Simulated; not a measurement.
Values are calculated unless marked as measured or tabulated.
Ts, configuration [Rn] 5f14 6d9 7s2 7p5 6f1 (a chosen configuration; the ground configuration is not known). Code: a radial shooting solver on a logarithmic mesh with Libxc functionals. Model: scalar-relativistic Kohn-Sham, SCAN, spin-unpolarised, spherical densities, finite nucleus; meta-GGA in the generalised Kohn-Sham scheme; Fermi nuclear charge, rms radius 6.13 fm (estimated from 0.836 A^(1/3) + 0.57 fm).

Radial electron density D(r) = 4 pi r^2 rho(r):

```
   r/bohr * D(r) (the largest magnitude, 249, reaches the edge; | marks zero)
 0.001096 |                     *
 0.001317 |                        *
 0.001596 |                            *
 0.001918 |                               *
 0.002325 |                                   *
 0.002794 |                                      *
 0.003359 |                                        *
  0.00407 |                                         *
 0.004892 |                                         *
 0.005927 |                                        *
 0.007124 |                                      *
 0.008564 |                                   *
  0.01038 |                                  *
  0.01247 |                                  *
  0.01511 |                                     *
  0.01817 |                                           *
  0.02184 |                                                 *
  0.02646 |                                                      *
   0.0318 |                                                     *
  0.03853 |                                                *
  0.04632 |                                           *
  0.05568 |                                           *
  0.06746 |                                                 *
  0.08109 |                                                      *
  0.09825 |                                                   *
   0.1181 |                                          *
    0.142 |                                     *
    0.172 |                                        *
   0.2068 |                                          *
   0.2485 |                                   *
   0.3011 |                      *
    0.362 |                 *
   0.4386 |                  *
   0.5272 |                 *
   0.6337 |            *
   0.7678 |        *
   0.9229 |      *
    1.118 |    *
    1.344 |  *
    1.616 | *
    1.958 |*
    2.353 |*
    2.851 |*
    3.427 *
     4.12 *
    4.992 *
        6 *
     7.27 *
    8.739 *
     10.5 *
    12.73 *
     15.3 *
    18.54 *
    22.28 *
    26.78 *
    32.45 *
    39.01 *
```

D(r) has 6 maxima, at r = 0.00448, 0.0287, 0.0851, 0.199, 0.453, 17.1 bohr, and minima at 0.0112, 0.0514, 0.144, 0.374, 7.10 bohr, inside which lie 1.76, 10.41, 30.25, 62.93, 116.01 electrons.

The run behind this needed 0.27 s (wall time) on one thread (processor not recorded).
